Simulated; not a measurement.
A set of 12 reactions (group exchange), with CCSD(T)/CBS values in kJ/mol:

```
                                                                                  reaction      ΔE
                               `BC/N=C/[SeH]` + `C[SiH2]CF` → `BC[SiH2]CF` + `C/N=C/[SeH]`   -18.5
              `O[SiH]([SiH3])N[SiH3]` + `BO[SiH2]C` → `C[SiH2]OB[SiH3]` + `O[SiH2]N[SiH3]`    15.6
                         `[F][GeH2][C]1=CC1` + `BO[SiH3]` → `BO[SiH2][GeH2][F]` + `C1=CC1`    11.7
                                      `[OH][SnH2][SeH]` + CH₃OH → `OC[SeH]` + `[OH][SnH3]`   129.3
                                 `FB(CCl)[SiH2]S` + `CN(C)C` → `CB(F)CCl` + `CN(C)[SiH2]S`  -151.2
                                         `BB[SiH3]` + `C=C(O)SC` → `BC(=C)SC` + `OB[SiH3]`  -213.5
                    `[CH3][GeH]([F])[SiH3]` + `O=CO` → `[CH3][GeH]([F])[CH]=O` + `O[SiH3]`   -17.6
`C[SiH2][SiH](F)[SiH3]` + `[SH][AlH][SH]` → `[CH3][Al]([SH])[SH]` + `F[SiH]([SiH3])[SiH3]`    -7.6
                                           `C[O][AlH][SH]` + `BS` → `C[O][AlH][BH]S` + H₂S   138.9
                           `C[O][In]([F])[F]` + `CC(F)Cl` → `C[O][In]([F])[Cl]` + `CC(F)F`   -74.1
                          `[NH2][AlH][OH]` + `C=NC(F)OC` → `C=[N][Al]([NH2])[OH]` + `COCF`   -84.0
                                                 `CCOB(C)Cl` + `C=C` → `C=CB(C)Cl` + `CCO`   125.2
```

Program: an electronic-structure code. Geometries: PBE0-D4/def2-TZVP. ΔE: electronic, gas phase. CBS: MP2 limit from def2 TZ/QZ plus the TZ coupled-cluster correction, frozen cores. This one scheme is used for every species. Double bonds are as drawn, so ΔE can hold a change between cis and trans. DFT in def2-TZVPP. B3LYP here is the variant with VWN-RPA as its local correlation; programs differ in this. Elements past krypton have def2 core potentials. For Ge, In, Se, Sn outer-core shells are correlated without core-valence functions, which leaves a few kJ/mol of doubt a bond. Scalar relativity is left out up to krypton. Each species was taken in one conformer, which may not be the lowest.

(1) Give the mean, mean absolute and largest difference (level minus CCSD(T)/CBS, kJ/mol) for: PBE-D4, PBE0-D4, B3LYP-D4, PBE, PBE0, MP2/def2-TZVPP, SCS-MP2/def2-TZVPP, CCSD/def2-TZVPP, HF/def2-QZVPP, MP2/def2-QZVPP, SCS-MP2/def2-QZVPP, HF/CBS(def2), MP2/CBS(def2), CCSD/CBS(def2). (Estimate.)

The largest T1 diagnostic in the set is 0.017, for `C[O][In]([F])[F]` (customary mark 0.02).

CCSD(T)/CBS is a level of theory with its own doubt, and the functionals carry their triple-zeta basis error, so these figures describe this set and don't rank the functionals.

Results:

(1) The program gave:
| level | mean | mean absolute | largest |
| --- | --- | --- | --- |
| PBE-D4 | 3.4 | 10.6 | 30.6 |
| PBE0-D4 | 2.2 | 7.9 | 25.7 |
| B3LYP-D4 | 0.2 | 3.7 | 9.4 |
| PBE | 2.9 | 9.8 | 29.9 |
| PBE0 | 1.8 | 7.5 | 24.9 |
| MP2/def2-TZVPP | -0.8 | 4.1 | 11.6 |
| SCS-MP2/def2-TZVPP | -1.2 | 4.5 | 11.9 |
| CCSD/def2-TZVPP | -1.4 | 2.7 | -10.0 |
| HF/def2-QZVPP | -2.0 | 8.4 | -26.6 |
| MP2/def2-QZVPP | -0.4 | 4.1 | -9.8 |
| SCS-MP2/def2-QZVPP | -1.0 | 4.4 | 9.6 |
| HF/CBS(def2) | -2.1 | 8.4 | -26.3 |
| MP2/CBS(def2) | 0.0 | 4.7 | 9.3 |
| CCSD/CBS(def2) | -0.6 | 1.7 | -4.0 |

Wall times of runs on species here (3 to 14 atoms): PBE-D4/def2-TZVPP single point (48 runs), 0.2 to 4.2 s each on 2 to 4 threads, plus one NVIDIA H100 GPU for 3 of the runs; PBE0-D4/def2-TZVPP single point (48 runs), 0.25 to 5.5 s each on 2 to 4 threads, plus one NVIDIA H100 GPU for 3 of the runs; CCSD(T)/def2-QZVPP single point (9 runs), 4.5 s to 8 min each on 2 to 4 threads, plus one NVIDIA H100 GPU for 4 of the runs; MP2/def2-QZVPP single point (38 runs), 3.6 to 37 s each on 2 to 4 threads, plus one NVIDIA H100 GPU for 3 of the runs; PBE0-D4/def2-TZVP vibrational analysis (31 runs), 2.9 s to 3.6 min each on 2 to 4 threads; CCSD(T)/def2-TZVPP single point (48 runs), 0.3 s to 14 min each on 2 to 4 threads, plus one NVIDIA H100 GPU for 4 of the runs. They ran on various AMD EPYC, Arm Neoverse and Intel Xeon processors (where recorded). Some hosts and some GPUs were shared with other jobs. The program was a development build.
